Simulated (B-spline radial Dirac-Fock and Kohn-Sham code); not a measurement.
Magnetic form factor of the 5f shell of Fm⁺

System: the Fm⁺ ion, configuration [Rn] 5f11 6d1 7s1 (not the ground configuration).

The computed values come from a B-spline atomic structure program: Dirac-Fock densities. ⟨j_K⟩ is the integral of the 5f radial density with the spherical Bessel function j_K(4πsr), s = sin θ/λ.

```csv
s (Å⁻¹),⟨j0⟩,⟨j2⟩,⟨j4⟩,⟨j6⟩
0,1.0000,0.0000,0.0000,0.0000
0.05,0.9753,0.0098,0.0000,0.0000
0.1,0.9056,0.0368,0.0007,0.0000
0.15,0.8022,0.0747,0.0032,0.0001
0.2,0.6797,0.1158,0.0085,0.0005
0.25,0.5519,0.1535,0.0170,0.0015
0.3,0.4297,0.1835,0.0283,0.0034
0.35,0.3199,0.2035,0.0415,0.0064
0.4,0.2264,0.2133,0.0553,0.0105
0.45,0.1502,0.2137,0.0688,0.0156
0.5,0.0909,0.2064,0.0810,0.0214
0.6,0.0158,0.1760,0.0992,0.0342
0.7,-0.0163,0.1356,0.1076,0.0465
0.8,-0.0222,0.0952,0.1068,0.0566
0.9,-0.0149,0.0605,0.0990,0.0635
1,-0.0028,0.0337,0.0865,0.0669
1.1,0.0090,0.0150,0.0719,0.0670
1.2,0.0183,0.0034,0.0569,0.0643
1.4,0.0270,-0.0045,0.0307,0.0533
1.6,0.0255,-0.0015,0.0127,0.0392
```

Radial moments of the shell: ⟨r²⟩ = 1.362, ⟨r⁴⟩ = 3.843, ⟨r⁶⟩ = 21.66 in powers of bohr.
